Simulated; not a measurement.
Q: Coherent X-ray form factor from a spherical all-electron density. All-electron calculation, scalar-relativistic Kohn-Sham, exchange-only LDA, spin-polarised, spherical densities, point nucleus. Program: a radial shooting solver on a logarithmic mesh with Libxc functionals.

sin(theta)/lambda (1/angstrom)  f0 (electrons)
0.05                                    85.056
0.1                                     82.444
0.15                                    78.714
0.2                                     74.495
0.25                                    70.279
0.3                                     66.331
0.4                                     59.455
0.5                                     53.634
0.6                                     48.537
0.8                                     40.170
1                                       33.840
1.25                                    27.727
1.5                                     22.936
2                                       16.787

The species is in the configuration that NIST lists as its ground one. Which atom or ion scatters so?

A: The actinium ion Ac3+, [Rn]. Extrapolating in s^2 from the first two rows gives f0(0) = 85.9, near the electron count 86; among species with that count, the fall with angle is slower the higher Z, and the table is that of Z = 89; from so few rows the species is fixed only to a neighbour or two.

Timing: the calculation behind this took 0.37 s on one thread (processor not recorded).
